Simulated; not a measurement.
A set of 12 reactions (atomization), with CCSD(T)/CBS values in kJ/mol:

```csv
reaction,ΔE
`[SiH3]OB(S)Cl` → B• + Cl• + 4 H• + O• + S• + Si•,3203.9
`O[SiH](O)[NH][GeH3]` → Ge• + 7 H• + N• + 2 O• + Si•,4178.8
`C[O][Al]([NH2])[Cl]` → Al• + C• + Cl• + 5 H• + N• + O•,3713.5
`Clc1ccccc1` → 6 C• + Cl• + 5 H•,5621.0
`N[Si](N)(O)O[SiH3]` → 8 H• + 2 N• + 2 O• + 2 Si•,5227.1
`CC[O][Sn]([F])([O]CC)[O]CC` → 6 C• + F• + 15 H• + 3 O• + Sn•,10108.1
`N=CC(F)F` → 2 C• + 2 F• + 3 H• + N•,3173.4
`CSC1[SiH2][SiH2]1` → 2 C• + 8 H• + S• + 2 Si•,4338.7
`C=COC(C)=O` → 4 C• + 6 H• + 2 O•,5167.6
`N[SiH2][GeH2][SH]` → Ge• + 7 H• + N• + S• + Si•,3293.5
`CN[SiH2]C=O` → 2 C• + 7 H• + N• + O• + Si•,4437.4
`CCC(Cl)Cl` → 3 C• + 2 Cl• + 6 H•,4035.0
```

Computed with an electronic-structure code on PBE0-D4/def2-TZVP structures; ΔE is electronic, products minus reactants. CCSD(T)/CBS is the MP2 limit (def2-TZVPP, def2-QZVPP) plus CCSD(T) − MP2 in def2-TZVPP, frozen cores. This one scheme is used for every species, atoms too. Functionals use def2-TZVPP. B3LYP here is the variant with VWN-RPA as its local correlation; programs differ in this. No spin–orbit coupling; open shells (•) take unrestricted orbitals. Spin–orbit coupling would lower the free atoms: a little for Al, B, C, Cl, F, O, S, Si; clearly for Ge; strongly for Sn. Elements past krypton have def2 core potentials. Bonds to Ge, Sn are less sure, by a few kJ/mol each and by 10 to 20 or more in all where they break to atoms, as the def2 sets lack core-valence functions. Scalar relativity is left out up to krypton. One conformer a species, not always the lowest.

Task: Give the mean, mean absolute and largest difference (level minus CCSD(T)/CBS, kJ/mol) for: PBE0-D4, PBE, r2SCAN, PBE0, B3LYP, MP2/def2-TZVPP, CCSD/def2-TZVPP, CCSD(T)/def2-TZVPP, HF/def2-QZVPP, MP2/def2-QZVPP, SCS-MP2/def2-QZVPP, HF/CBS(def2), MP2/CBS(def2), CCSD/CBS(def2). (Estimate.)

Result: The calculation gave: 
```
             level     mean  mean absolute  largest
           PBE0-D4     -4.1           46.9    132.3
               PBE     59.8           78.0    216.7
            r2SCAN     -2.9           27.3     65.9
              PBE0    -27.9           56.4   -118.6
             B3LYP    -57.2           57.2   -154.2
    MP2/def2-TZVPP    -45.3           53.9   -104.9
   CCSD/def2-TZVPP   -206.5          206.5   -426.8
CCSD(T)/def2-TZVPP   -131.0          131.0   -271.3
     HF/def2-QZVPP  -1323.8         1323.8  -2825.9
    MP2/def2-QZVPP     32.6           44.2    128.2
SCS-MP2/def2-QZVPP     16.9           20.9     39.6
      HF/CBS(def2)  -1322.6         1322.6  -2822.9
     MP2/CBS(def2)     85.6           87.2    184.3
    CCSD/CBS(def2)    -75.5           75.5   -155.5
```

The largest T1 diagnostic in the set is 0.018, for Al• (customary mark 0.045).

CCSD(T)/CBS is a level of theory with its own doubt, and the functionals carry their triple-zeta basis error, so these figures describe this set and don't rank the functionals.

Wall times of runs on species here (8 to 26 atoms): PBE0-D4/def2-TZVPP single point (12 runs), 1.9 to 6 s each on 2 to 11 threads, plus one NVIDIA H100 GPU for 4 of the runs; MP2/def2-QZVPP single point (12 runs), 4.7 to 44 s each on 2 to 11 threads, plus one NVIDIA H100 GPU for 4 of the runs; PBE0-D4/def2-TZVP relaxation (12 runs), 16 to 68 s each on 2 to 11 threads, plus one NVIDIA H100 GPU for 4 of the runs; CCSD(T)/def2-TZVPP single point (12 runs), 7 s to 5.3 min each on 2 to 11 threads, plus one NVIDIA H100 GPU for 4 of the runs; PBE0-D4/def2-TZVP vibrational analysis (7 runs), 90 s to 3.3 min each on 2 to 4 threads, plus one NVIDIA H100 GPU for one of the runs. They ran on various AMD EPYC, Arm Neoverse and Intel Xeon processors. The hosts and some GPUs were shared, so the times are rough. The program was a development build.
